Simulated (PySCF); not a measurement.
Identify the unknown among the candidates.

All candidates are C6H11F3Ge.

| technique | computed result |
| --- | --- |
| Polarisability | 101.6 au [B3LYP/def2-SVPD] |
| Rotational structure | rotational constants A, B, C: 1.461, 0.742, 0.597 GHz [PBE0-D3(BJ)/def2-SVP] |
| NMR, other nuclei | isotropic shieldings of nuclei other than C and H, by class: 256 (3 F), 1439 (1 Ge) ppm [GIAO PBE0/pcSseg-1] |
| UV, first state | lowest singlet excitation: 7.11 eV (174 nm, f = 0.011) [TDDFT B3LYP/def2-SVPD] |
| Dipole | 2.29 D [B3LYP/def2-SVPD] |
| 13C NMR | chemical shifts (computed TMS as zero) by class: 134.4 (1 C), 49.8 (1 C), 41.0 (1 C), 21.8 (1 C), 16.1 (1 C), 12.2 (1 C) ppm [GIAO PBE0/pcSseg-1] |

Electronic properties: PySCF, gas phase, density fitting. Levels stand in brackets. One conformer (not necessarily the lowest) at the PBE0-D3(BJ)/def2-SVP geometry, without solvent, vibrations or thermal averaging. The calculation is non-relativistic and has no spin–orbit coupling, an omission that weighs most on germanium. Each NMR value is the plain mean over a class of atoms that symmetry, rotation or inversion makes alike.

Task: Which candidate is it?
A. `C[C@@H]1CC[CH2][Ge@H]1[C](F)(F)F`
B. `FC(F)(F)C[C@H]1CC[CH2][GeH2]1`
C. `FC(F)(F)[C@@H]1CC[CH2][GeH2][CH2]1`
D. `C[C@@H]1[CH2][GeH2][CH2][C@@H]1C(F)(F)F`

Result: D. It is `C[C@@H]1[CH2][GeH2][CH2][C@@H]1C(F)(F)F`. Numbering: `[CH3:1][C@@H:2]1[CH2:3][GeH2:4][CH2:5][C@@H:6]1[C:7]([F:8])([F:9])[F:10]`. 6 carbons fall into 6 classes; from least to most shielded: CF3 carbon [C7] (134.4 ppm), sp3 CH carbon [C6] (49.8 ppm), sp3 CH carbon [C2] (41.0 ppm), methyl carbon [C1] (21.8 ppm), ring sp3 carbon bound to germanium [C3] (16.1 ppm), ring sp3 carbon bound to germanium [C5] (12.2 ppm). The other shieldings belong to: 256 ppm, fluorine of a CF3 group [F8/F9/F10]; 1439 ppm, germanium bonded to 2 C and 2 H [Ge4]. The optimised geometry has point group C1 and is an asymmetric top. NMR values of atoms bound to Ge lack the spin–orbit term that these neighbours bring.

The others, at the same levels:
- `FC(F)(F)[C@@H]1CC[CH2][GeH2][CH2]1` fails: its computed 13C shifts are 134.3 (1 C), 39.7 (1 C), 29.1 (1 C), 21.5 (1 C), 9.6 (1 C), 8.5 (1 C) ppm, lowest singlet excitation is 6.91 eV (179 nm, f = 0.000) (against 7.11 eV) and rotational constant A is 1.601 GHz (against 1.461 GHz).
- `FC(F)(F)C[C@H]1CC[CH2][GeH2]1` fails: its computed 13C shifts are 132.3 (1 C), 41.3 (1 C), 39.6 (1 C), 28.5 (1 C), 18.5 (1 C), 12.0 (1 C) ppm, lowest singlet excitation is 6.90 eV (180 nm, f = 0.005) (against 7.11 eV) and rotational constant A is 1.775 GHz (against 1.461 GHz).
- `C[C@@H]1CC[CH2][Ge@H]1[C](F)(F)F` fails: its computed 13C shifts are 137.8 (1 C), 40.5 (1 C), 30.0 (1 C), 23.9 (1 C), 18.4 (1 C), 13.0 (1 C) ppm, lowest singlet excitation is 6.95 eV (178 nm, f = 0.004) (against 7.11 eV) and smallest rotational constant is 0.654 GHz (against 0.597 GHz).

Wall times with 21 atoms in the input: PBE0/pcSseg-1 NMR shielding (4 runs), 49 s to 2 min each; PBE0-D3(BJ)/def2-SVP geometry optimisation (4 runs), 3 to 11 min each; TDDFT B3LYP/def2-SVPD (4 runs), 6.3 to 22 min each. They ran on one thread of various Arm Neoverse processors. Each time covers all that its run computed. The hosts were shared, so the times are rough.
